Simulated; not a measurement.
Values are calculated unless marked as measured or tabulated.
Cm+, configuration [Rn] 5f7 7s2.

Code: a radial shooting solver on a logarithmic mesh with Libxc functionals. Model: Dirac Kohn-Sham, PBE, spin-unpolarised, spherical densities, point nucleus; open shells fill j = l - 1/2 first.

Energy parts (hartree):
part                       energy
total                 -31366.3414
kinetic                39504.7882
electron-nucleus      -81937.3704
Hartree                11584.5989
exchange-correlation    -518.3582

Orbitals (lengths in bohr, moments of r in powers of bohr; r(90%) holds 90 % of the orbital's charge):
| orbital | occ. | eigenvalue (hartree) | <1/r> | <r^2> | r(90%) | <r> |
|---|---|---|---|---|---|---|
| 1s1/2 | 2 | -4727.790 | 133.4 | 0.0002309 | 0.0238 | 0.01278 |
| 2s1/2 | 2 | -897.7510 | 34.02 | 0.003379 | 0.0839 | 0.05281 |
| 2p1/2 | 2 | -866.4656 | 33.86 | 0.002308 | 0.0724 | 0.04253 |
| 2p3/2 | 4 | -692.1040 | 23.94 | 0.003469 | 0.0868 | 0.05334 |
| 3s1/2 | 2 | -229.9724 | 12.30 | 0.02191 | 0.204 | 0.1378 |
| 3p1/2 | 2 | -215.8238 | 12.17 | 0.01961 | 0.196 | 0.1292 |
| 3p3/2 | 4 | -175.1930 | 9.546 | 0.02568 | 0.223 | 0.1486 |
| 3d3/2 | 4 | -153.3203 | 9.450 | 0.01916 | 0.199 | 0.1278 |
| 3d5/2 | 6 | -145.2927 | 8.946 | 0.02076 | 0.206 | 0.1334 |
| 4s1/2 | 2 | -60.33355 | 5.272 | 0.1007 | 0.427 | 0.2984 |
| 4p1/2 | 2 | -53.89283 | 5.152 | 0.09996 | 0.429 | 0.2961 |
| 4p3/2 | 4 | -43.07234 | 4.251 | 0.1265 | 0.482 | 0.3337 |
| 4d3/2 | 4 | -32.98457 | 4.075 | 0.1245 | 0.486 | 0.3287 |
| 4d5/2 | 6 | -31.02682 | 3.898 | 0.1327 | 0.502 | 0.3397 |
| 4f5/2 | 6 | -17.74531 | 3.647 | 0.1232 | 0.501 | 0.3250 |
| 4f7/2 | 8 | -17.21677 | 3.580 | 0.1271 | 0.509 | 0.3304 |
| 5s1/2 | 2 | -13.94449 | 2.368 | 0.4212 | 0.865 | 0.6137 |
| 5p1/2 | 2 | -11.36836 | 2.253 | 0.4534 | 0.903 | 0.6353 |
| 5p3/2 | 4 | -8.67676 | 1.913 | 0.5740 | 1.02 | 0.7151 |
| 5d3/2 | 4 | -4.93078 | 1.694 | 0.7091 | 1.15 | 0.7902 |
| 5d5/2 | 6 | -4.52963 | 1.625 | 0.7596 | 1.19 | 0.8178 |
| 6s1/2 | 2 | -2.32642 | 0.9967 | 2.026 | 1.91 | 1.347 |
| 6p1/2 | 2 | -1.56537 | 0.8843 | 2.526 | 2.16 | 1.499 |
| 6p3/2 | 4 | -1.12668 | 0.7394 | 3.435 | 2.53 | 1.746 |
| 5f5/2 | 6 | -0.54519 | 1.105 | 1.793 | 1.94 | 1.210 |
| 5f7/2 | 1 | -0.49407 | 1.073 | 1.917 | 2.01 | 1.248 |
| 7s1/2 | 2 | -0.38543 | 0.3607 | 13.58 | 5.01 | 3.484 |
| 6d3/2 | 0 | -0.33398 | 0.4794 | 8.313 | 4.10 | 2.669 |
| 6d5/2 | 0 | -0.30676 | 0.4519 | 9.288 | 4.34 | 2.821 |
| 7p1/2 | 0 | -0.24877 | 0.2925 | 20.33 | 6.18 | 4.255 |
| 7p3/2 | 0 | -0.20478 | 0.2543 | 26.58 | 7.03 | 4.871 |

The highest occupied level is 7s1/2 at -10.488 eV. The density falls to 0.001 e/bohr^3 at r = 4.81 bohr. Summed over all electrons, <r^2> = 78.49 bohr^2, which gives a Langevin (diamagnetic) susceptibility term of -62.2 x 10^-6 cm^3/mol.

The calculation behind this took 0.24 s of wall time on one thread (processor not recorded).
